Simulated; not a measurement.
Values are calculated unless marked as measured or tabulated.
Q: The mean radii <r> (bohr) of the occupied orbitals of an atom or ion are listed with their occupations. Code: a radial shooting solver on a logarithmic mesh with Libxc functionals. Model: scalar-relativistic Kohn-Sham, PBE, spin-unpolarised, spherical densities, point nucleus.

orbital  occ.       <r>
1s          2  0.008641
2s          2   0.03654
2p          6   0.03877
3s          2   0.09658
3p          6    0.1093
3d         10    0.1015
4s          2    0.2063
4p          6    0.2386
4d         10    0.2470
4f         14    0.2331
5s          2    0.4035
5p          6    0.4782
5d         10    0.5354
6s          2    0.7954
5f         14    0.6114
6p          6     1.001
6d         10     1.301
7s          2     1.771
7p          6     2.701

Name the element and its charge.

A: Z = 118, oganesson, charge 0: Og in [Rn] 5f14 6d10 7s2 7p6. The 1s radius gives Z: for a bare nucleus <r> = (2 gamma + 1)/(2Z) with gamma = sqrt(1 - (Z/c)^2), 0.008546 bohr for Z = 118, and screening makes it slightly larger (0.008641 here). The occupations add up to 118, and the charge is Z minus that.

Time and hardware: the run behind this took 0.28 s of wall time on one thread (processor not recorded).
